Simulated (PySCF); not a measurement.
## NQR parameters of `COCC(=O)I`, C₃H₅IO₂

Atoms are numbered as in `[CH3:1][O:2][CH2:3][C:4](=[O:5])[I:6]`; H(Xn) means a hydrogen on atom n.

Level of theory for the field gradients with picture change: PBE0/pcJ-1 (dyall-v2z on I), two-component X2C with spin–orbit coupling (screened-nuclear two-electron part), no solvent, Gaussian nuclear model, structure from PBE0-D3(BJ)/def2-SVP (PySCF 2.14 with density-fitted X2C routines).

Quadrupole moments (barn): 127I -0.696, 17O -0.02558.

Task: Give Vzz, the asymmetry η and eQq/h.

Result: 
```csv
nucleus,atoms,Vzz (au),η,eQq/h (MHz)
127I,I6,9.664,0.16,-1580.4
17O,O2,1.981,0.89,-11.91
17O,O5,-1.341,0.60,8.06
```

Task: What do the heavy atoms' gradients become without picture change, and without relativity?

Result: 
```json
{"atoms": "I6", "with picture change": "9.664", "without": "10.489", "non-relativistic": "8.243"}
```

Vzz in au. Without picture change the untransformed operator acts on decoupled orbitals, whose amplitude near the nucleus is too large.

Time and hardware: of two timed runs behind this (PBE0/pcJ-1 I:dyall-v2z NMR shielding; inputs of 11 atoms), the shorter took 45 s of wall time and the longer 2.6 min, on one thread of AMD EPYC 9R14. The hosts were shared with other jobs.
